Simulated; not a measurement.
Values are calculated unless marked as measured or tabulated.
Species: Th I. Configuration: [Rn] 5f1 6d2 7s1 (not the ground configuration). Code: a radial shooting solver on a logarithmic mesh with Libxc functionals. Model: scalar-relativistic Kohn-Sham, LDA (Slater exchange, Perdew-Wang correlation), spin-polarised, spherical densities, point nucleus; open shells are filled with parallel spins first (spin-orbit coupling, left out, can overturn this in heavy ions).

Normalised radial functions P(r) = r R(r), r in bohr:

```
   r/bohr * 6p up, o 6d down, + 5f up (the largest magnitude, 0.845, reaches the edge; | marks zero, & curves that meet)
0.0007707                             &
 0.001256                             &
 0.002029                             &
 0.003305                             &
 0.005342                             &*
 0.008702                             & *
  0.01406                             &  *
  0.02291                             +o   *
  0.03732                             +o   *
  0.06031                             *+ o
  0.09825                       *     |  o+
   0.1588                           * o       +
   0.2587                        o    |        * +
    0.418                           *o|  +
    0.681              +*             |       o
    1.101    +                        |o         *
    1.793         +     o             |                          *
    2.897            o     +          |            *
     4.72                 o      +    | *
    7.628                        o  + *
    12.43                            o&
```

6p up: eigenvalue -21.061 eV, 4 radial nodes at r = 0.0613, 0.174, 0.404, 0.928 bohr, <r> = 1.93 bohr, 90 % of the charge inside 2.79 bohr. 6d down (empty): eigenvalue -1.163 eV, 3 radial nodes at r = 0.160, 0.431, 1.13 bohr, <r> = 3.73 bohr, 90 % of the charge inside 6.14 bohr. 5f up: eigenvalue -0.905 eV, 1 radial node at r = 0.461 bohr, <r> = 1.88 bohr, 90 % of the charge inside 3.27 bohr.

The run behind this took 0.33 s on one thread (processor not recorded).
